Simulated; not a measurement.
Born–Oppenheimer molecular dynamics of Ge$_{2}$H$_{6}$ (8 atoms, charge 0, multiplicity 1). It starts at the highest image of a converged band, a first-order saddle point between two minima.

Method: RKS PBE-D4/def2-SVP.

```yaml
ensemble: NVE (velocity Verlet)
time_step: 0.5 fs
steps_asked: 200
starting_velocities_drawn_for: 300 K
seed: 7076
```

Frames 2.5 fs apart, positions in Å.

Velocities at 35.0 fs (Å/ps):

```
Ge 1.09 1.01 4.57
H -70.13 -23.24 -9.08
Ge -0.79 -0.59 -2.29
H 15.69 6.16 22.25
H 19.59 -7.10 9.56
H -29.77 11.58 -18.44
H 25.75 -32.00 -78.48
H 17.23 14.52 -89.68
```

```xyz
8
Properties=species:S:1:pos:R:3 time_fs=35.0 energy_less_start_eV=-1.163 T=1799
Ge 0.064 -0.132 -0.411
H -0.403 0.042 1.194
Ge 2.461 0.003 0.319
H 2.791 -1.489 0.731
H 3.509 0.575 -0.677
H 2.356 0.881 1.558
H -0.813 1.018 -0.934
H -0.474 -1.563 -0.957
8
Properties=species:S:1:pos:R:3 time_fs=37.5 energy_less_start_eV=-1.283 T=1954
Ge 0.067 -0.130 -0.399
H -0.571 -0.030 1.135
Ge 2.458 0.002 0.313
H 2.829 -1.458 0.783
H 3.555 0.554 -0.651
H 2.285 0.919 1.524
H -0.743 0.947 -1.144
H -0.418 -1.500 -1.168
8
Properties=species:S:1:pos:R:3 time_fs=40.0 energy_less_start_eV=-1.310 T=1989
Ge 0.069 -0.129 -0.386
H -0.720 -0.122 1.008
Ge 2.456 0.000 0.307
H 2.865 -1.405 0.829
H 3.591 0.528 -0.622
H 2.226 0.968 1.509
H -0.655 0.899 -1.364
H -0.333 -1.389 -1.338
8
Properties=species:S:1:pos:R:3 time_fs=42.5 energy_less_start_eV=-1.099 T=1718
Ge 0.070 -0.128 -0.374
H -0.853 -0.222 0.844
Ge 2.453 -0.002 0.300
H 2.899 -1.349 0.876
H 3.610 0.502 -0.594
H 2.187 1.013 1.494
H -0.535 0.862 -1.550
H -0.225 -1.259 -1.454
8
Properties=species:S:1:pos:R:3 time_fs=45.0 energy_less_start_eV=-0.823 T=1362
Ge 0.071 -0.127 -0.364
H -0.992 -0.322 0.691
Ge 2.449 -0.004 0.294
H 2.932 -1.310 0.932
H 3.616 0.482 -0.578
H 2.176 1.042 1.465
H -0.381 0.832 -1.661
H -0.103 -1.150 -1.523
8
Properties=species:S:1:pos:R:3 time_fs=47.5 energy_less_start_eV=-0.691 T=1191
Ge 0.073 -0.126 -0.357
H -1.144 -0.417 0.563
Ge 2.445 -0.004 0.289
H 2.962 -1.290 0.995
H 3.611 0.472 -0.586
H 2.195 1.055 1.422
H -0.206 0.814 -1.677
H 0.023 -1.097 -1.563
8
Properties=species:S:1:pos:R:3 time_fs=50.0 energy_less_start_eV=-0.642 T=1128
Ge 0.075 -0.124 -0.351
H -1.278 -0.497 0.440
Ge 2.440 -0.005 0.285
H 2.982 -1.273 1.056
H 3.595 0.471 -0.622
H 2.243 1.064 1.379
H -0.033 0.826 -1.609
H 0.149 -1.111 -1.583
8
Properties=species:S:1:pos:R:3 time_fs=52.5 energy_less_start_eV=-0.644 T=1131
Ge 0.076 -0.123 -0.348
H -1.353 -0.550 0.306
Ge 2.436 -0.006 0.282
H 2.986 -1.246 1.099
H 3.559 0.472 -0.684
H 2.313 1.089 1.351
H 0.118 0.886 -1.490
H 0.268 -1.173 -1.571
8
Properties=species:S:1:pos:R:3 time_fs=55.0 energy_less_start_eV=-0.736 T=1249
Ge 0.078 -0.124 -0.345
H -1.359 -0.570 0.164
Ge 2.430 -0.007 0.280
H 2.978 -1.206 1.120
H 3.497 0.464 -0.765
H 2.401 1.135 1.342
H 0.233 1.008 -1.363
H 0.368 -1.247 -1.516
8
Properties=species:S:1:pos:R:3 time_fs=57.5 energy_less_start_eV=-0.744 T=1259
Ge 0.081 -0.126 -0.345
H -1.320 -0.559 0.036
Ge 2.426 -0.007 0.280
H 2.967 -1.170 1.123
H 3.404 0.442 -0.857
H 2.501 1.189 1.334
H 0.305 1.172 -1.237
H 0.444 -1.300 -1.421
8
Properties=species:S:1:pos:R:3 time_fs=60.0 energy_less_start_eV=-0.604 T=1079
Ge 0.084 -0.128 -0.346
H -1.298 -0.535 -0.051
Ge 2.421 -0.007 0.281
H 2.966 -1.157 1.119
H 3.283 0.402 -0.954
H 2.607 1.229 1.306
H 0.329 1.321 -1.100
H 0.492 -1.322 -1.310
8
Properties=species:S:1:pos:R:3 time_fs=62.5 energy_less_start_eV=-0.567 T=1032
Ge 0.090 -0.130 -0.349
H -1.339 -0.508 -0.082
Ge 2.416 -0.006 0.283
H 2.982 -1.177 1.111
H 3.143 0.342 -1.054
H 2.709 1.242 1.248
H 0.303 1.408 -0.953
H 0.519 -1.321 -1.222
```

Of the whole run (100 fs, mean temperature of the second half 1157 K): The conserved energy stayed within 0.11 meV per atom of its start (net change -0.029 meV per atom), so the integration is sound. The kinetic energy rose, since the run started high on the potential surface and went downhill. A run of 0.1 ps of so small a system gives no equilibrium averages. The orbitals stay closed-shell, which can raise the energy where a bond breaks towards radicals; this wasn't checked here.

Run time: 4.1 min on 2 threads of Arm Neoverse V1, with other jobs on the host, peak memory 0.14 GiB.
